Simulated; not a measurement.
Reactions of CH$_{4}$FNOZn, SMILES `[NH2][Zn][O]CF`.

Program: an electronic-structure code. Geometries: PBE0-D4/def2-TZVP. ΔE: electronic, gas phase. CBS: MP2 limit from def2 TZ/QZ plus the TZ coupled-cluster correction, frozen cores. This one scheme is used for every species. Functionals use def2-TZVPP. def2 core potentials past Kr. For Ga, Sn outer-core shells are correlated without core-valence functions, which leaves a few kJ/mol of doubt a bond. Scalar relativity is left out up to krypton. Each species was taken in one conformer, which may not be the lowest.

| reaction | PBE0-D4 (kJ/mol) | r2SCAN-D4 (kJ/mol) | B2PLYP (kJ/mol) |
| --- | --- | --- | --- |
| `[NH2][Zn][O]CF` + CH₃SH → `C[S][Zn][NH2]` + `OCF` | -39 | -31 | -28 |
| `[NH2][Zn][O]CF` + `[SiH3]NCS` → `FC[O][ZnH]` + `NC(S)N[SiH3]` | 40 | 42 | 51 |
| `[NH2][Zn][O]CF` + `[NH2][SnH3]` → `FC[NH][SnH3]` + `[NH2][Zn][OH]` | -5 | -2 | -4 |
| `[NH2][Zn][O]CF` + `[CH3][GaH][NH2]` → `[CH3][GaH][NH]CF` + `[NH2][Zn][OH]` | -2 | 2 | -1 |
| `[NH2][Zn][O]CF` + `[AlH2][Cl]` → `[NH2][Zn][AlH][Cl]` + `OCF` | -4 | 10 | 12 |

**Question.** Give the CCSD(T)/CBS values in the same order. (Best estimate.)

**Answer.** Computed: -30, 53, -6, -1, 14 kJ/mol.

Largest T1 diagnostic: 0.017, for `[NH2][Zn][OH]`.

Wall-clock times of runs on species here (4 to 13 atoms): PBE0-D4/def2-TZVPP single point (14 runs), 0.35 to 4.6 s each; CCSD(T)/def2-TZVPP single point (9 runs), 0.85 s to 6.5 min each. They ran on 2 to 4 threads of various AMD EPYC, Arm Neoverse and Intel Xeon processors (where recorded). Some hosts were shared with other jobs. The program was a development build.
